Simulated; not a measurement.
Exchange energies: the exact (Fock) value of the Kohn-Sham orbitals and density-functional approximations, as 100 (|E| - |E exact|)/|E exact|, negative where the magnitude is too small. Species: Bh [Rn] 5f14 6d5 7s2; Mn7+ [Ar]; Sr [Kr] 5s2; Cr [Ar] 3d5 4s1. Calculated with a radial shooting solver on a logarithmic mesh with Libxc functionals: non-relativistic Kohn-Sham, exchange-only B88, spin-polarised, spherical densities, point nucleus. Every spin shell is full or empty, so the densities are truly spherical. Functionals are evaluated on that one density, not self-consistently.

[
 {"functional": "exact (hartree)", "Bh": "-553.015", "Mn7+": "-46.7333", "Sr": "-101.849", "Cr": "-47.5849"},
 {"functional": "LDA", "Bh": "-3.33", "Mn7+": "-7.11", "Sr": "-5.42", "Cr": "-6.41"},
 {"functional": "B88", "Bh": "+0.05", "Mn7+": "+0.02", "Sr": "+0.06", "Cr": "+0.36"},
 {"functional": "revPBE", "Bh": "-0.27", "Mn7+": "-0.19", "Sr": "-0.24", "Cr": "+0.14"},
 {"functional": "RPBE", "Bh": "-0.24", "Mn7+": "-0.08", "Sr": "-0.17", "Cr": "+0.24"},
 {"functional": "OPTX", "Bh": "+2.23", "Mn7+": "+0.31", "Sr": "+0.92", "Cr": "+0.70"},
 {"functional": "WC", "Bh": "-0.55", "Mn7+": "-1.37", "Sr": "-0.94", "Cr": "-0.93"},
 {"functional": "AM05", "Bh": "-3.18", "Mn7+": "-6.30", "Sr": "-5.01", "Cr": "-5.72"},
 {"functional": "G96", "Bh": "+0.47", "Mn7+": "+0.20", "Sr": "+0.33", "Cr": "+0.54"},
 {"functional": "EV93", "Bh": "-0.58", "Mn7+": "+0.69", "Sr": "-0.07", "Cr": "+0.83"},
 {"functional": "APBE", "Bh": "+0.18", "Mn7+": "+0.50", "Sr": "+0.42", "Cr": "+0.85"},
 {"functional": "TPSS", "Bh": "-0.50", "Mn7+": "+0.12", "Sr": "-0.14", "Cr": "+0.40"},
 {"functional": "revTPSS", "Bh": "-0.88", "Mn7+": "-0.61", "Sr": "-0.83", "Cr": "-0.34"},
 {"functional": "Tao-Mo", "Bh": "-0.83", "Mn7+": "-0.33", "Sr": "-0.69", "Cr": "-0.10"}
]

Time and hardware: 4 timed runs behind this took 0.13 to 0.39 s of wall time each, on one thread (processor not recorded).
